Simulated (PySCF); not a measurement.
C2H6BBrO, SMILES OB(Br)CC. Heavy atoms are numbered as in [B:1]([Br:2])([CH2:3][CH3:4])[OH:10]. Hydrogens are named by the atom that carries them.

Coordinates come from a B3LYP-D3(BJ)/def2-SVP optimisation. The values are those of a single conformer.

Computed with PBE/def2-TZVP run with PySCF.

ESP charges are fitted to the potential on shells at 1.4 to 2.0 van der Waals radii. Atomic charges (e), one atom of each kind:

| atom | meta-Löwdin | ESP fit | Mulliken | IAO | Löwdin |
|---|---|---|---|---|---|
| B1 | 0.27 | 0.20 | 0.15 | 0.29 | -1.05 |
| Br2 | -0.15 | -0.19 | -0.16 | -0.11 | 0.44 |
| C3 (CH2) | -0.32 | 0.18 | -0.25 | -0.42 | -0.25 |
| C4 (CH3) | -0.33 | -0.44 | -0.34 | -0.42 | -0.31 |
| H on C3 | 0.13 | 0.02 | 0.12 | 0.16 | 0.17 |
| H on C4 | 0.12 | 0.11 | 0.13 | 0.15 | 0.13 |
| O10 (OH) | -0.45 | -0.52 | -0.32 | -0.48 | 0.24 |
| H on O10 | 0.36 | 0.40 | 0.32 | 0.38 | 0.21 |

Computed Mayer and Wiberg (Löwdin basis) orders of the bonds:
```json
[
 {"bond": "B1–Br2", "Mayer": "1.20", "Wiberg": "1.92"},
 {"bond": "B1–C3", "Mayer": "1.05", "Wiberg": "1.27"},
 {"bond": "C3–C4", "Mayer": "0.99", "Wiberg": "1.26"},
 {"bond": "B1–O10", "Mayer": "1.47", "Wiberg": "2.08"}
]
```
